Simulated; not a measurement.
Consider the redistribution: `B[SiH](C)[SiH3]` + `[OH][Al]([F])[O][SiH3]` → `B[O][Al]([OH])[F]` + `C[SiH]([SiH3])[SiH3]`.

Gas-phase electronic energies from the program, PBE0-D4/def2-TZVP geometries. CCSD(T)/CBS adds triple-zeta CCSD(T) − MP2 to the extrapolated MP2 energy (def2 sets, frozen cores). Functionals use def2-TZVPP. Each species was taken in one conformer, which may not be the lowest.

```
         level  ΔE (kJ/mol)
    r2SCANh-D4        -58.7
  CAM-B3LYP-D4        -58.7
MP2/def2-TZVPP        -53.6
CCSD/CBS(def2)        -51.3
```

(1) What does CCSD(T)/CBS give? (Best estimate.)

Largest T1 diagnostic among the species: 0.013.

Answers

(1) The calculation gave: -53.7 kJ/mol. The listed levels differ from it by -5.0, -5.0, 0.1, 2.4 kJ/mol.

In def2-TZVPP, CCSD(T) changes the Hartree–Fock value by −9.7 kJ/mol (the triples alone add −2.4 kJ/mol) and MP2 changes it by −8.6 kJ/mol. At CCSD(T), def2-SVP lies −28.7 kJ/mol from the extrapolated value and def2-TZVPP −1.0 kJ/mol.

CCSD(T)/CBS has its own doubt, a few kJ/mol and more with outer-core shells, so smaller differences from it don't rank the levels.

Wall times of runs on species here (8 to 14 atoms): PBE0-D4/def2-TZVPP single point (4 runs), 2.1 to 4.3 s each; PBE0-D4/def2-TZVP vibrational analysis (4 runs), 81 s to 3.7 min each. They ran on 2 to 4 threads of Arm Neoverse V1 or Arm Neoverse V2 (where recorded). Some hosts were shared, and the program was a development build.
